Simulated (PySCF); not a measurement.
# Finite-field polarisability of B⁻ (boron, charge -1)

[He] 2s2 2p2, high-spin 3P determinant. Calculation: PySCF 2.14, in aug-cc-pVDZ (4s3p2d, 23 functions); the non-relativistic Hamiltonian (point nucleus). Frozen: 1s2. Energy changes in a uniform field (μhartree):

```csv
axis,F (au),HF,MP2,CCSD,CCSD(T)
x,0.0023,-103.292,-104.188,-103.005,-104.680
x,0.0046,-413.244,-416.826,-412.077,-418.802
y,0.0013,-94.324,-90.611,-101.010,-101.950
y,0.0026,-380.620,-361.725,-405.214,-408.525
```

By symmetry the remaining axis equals y.

(1) Derive α along x at CCSD(T) from the two fields.

(2) And the mean polarisability at each level?

The polarisability of an anion needs two sets of diffuse s and p functions; this basis lacks them, so these values show the method and not the converged property.

A double-zeta set is small for polarisabilities.

Results:

(1) With ΔE = −αF²/2 − γF⁴/24, α = −(16 ΔE(F) − ΔE(2F))/(6F²) = 39.57 bohr³.

(2) The components xx, yy, zz at CCSD(T) are 39.57, 120.6, 120.6, the third axis being equal by symmetry to one of the two computed. Means: HF 87.22, MP2 84.66, CCSD 92.60, CCSD(T) 93.58 bohr³.
